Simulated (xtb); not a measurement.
mercury atom (Hg), singlet (GFN-xTB shapes and energies of metal compounds can be far from the true ones).

Here is a job for xtb.
```
$ xtb mol.xyz --gfn 2 --chrg 0 --uhf 0 --json

# file mol.xyz
1

Hg     0.00000000     0.00000000     0.00000000
```

Question: What total energy does GFN2-xTB give?

Answer: -0.8480 Eh
